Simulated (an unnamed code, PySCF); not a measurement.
Process, species as SMILES: SC1CCCCC1 -> SC1C[CH]CCC1 + H atom (the C-H bond at the site shown breaks; other sites are not compared here)
Geometries: B3LYP-D3(BJ)/def2-TZVP minima from the unnamed code, one conformer each, not searched for the lowest. Frequencies are from the unnamed code or PySCF.
Geometry of the first species:
```
C
H 1 1.0950
C 1 1.5285 2 108.69
H 3 1.0909 1 109.80 2 58.26
H 3 1.0956 4 106.73 1 -117.54
C 1 1.5285 2 108.69 3 -121.46
H 6 1.0909 1 109.80 2 -58.26
H 6 1.0956 7 106.73 1 117.54
C 6 1.5316 7 110.84 8 119.05
H 9 1.0926 6 109.75 7 -59.66
H 9 1.0957 10 106.53 6 -118.03
C 9 1.5288 10 110.49 11 -118.54
H 12 1.0926 9 110.29 10 60.01
H 12 1.0958 13 106.63 9 118.42
C 12 1.5288 13 110.29 14 118.42
H 15 1.0926 12 110.49 13 -60.01
H 15 1.0957 16 106.53 3 118.03
S 1 1.8334 2 102.51 3 119.27
H 18 1.3444 1 96.45 2 -180.00
```
Charge 0, spin multiplicity 1.

Quantity: bond dissociation energy (0 K, with B3LYP-D3(BJ) harmonic zero-point energies), in kcal/mol. Valence correlation only, unless marked. Open shells are spin-unrestricted. No spin-orbit coupling. No relativistic terms. Basis-set limits of correlation are two-point, X^-3; Hartree-Fock from the larger set. The bracket is a focal-point correction in the basis named.

RI-MP2/CBS(cc-pV(T+d)Z,cc-pV(Q+d)Z)+[CCSD(T)-MP2]/cc-pV(T+d)Z (unnamed code) gives 97.9 kcal/mol.

**Question.** Another calculation gave 92.0 kcal/mol. Which level was it?
A) HSE06/def2-TZVPD (unnamed code)
B) wB97M-V/def2-TZVPD (unnamed code)
C) revPBE/def2-TZVPD (unnamed code)
D) SVWN5/def2-TZVPD (unnamed code)

**Answer.** A, HSE06/def2-TZVPD (unnamed code). The others give 96.5 (wB97M-V), 102.9 (SVWN5), 89.3 (revPBE) kcal/mol.
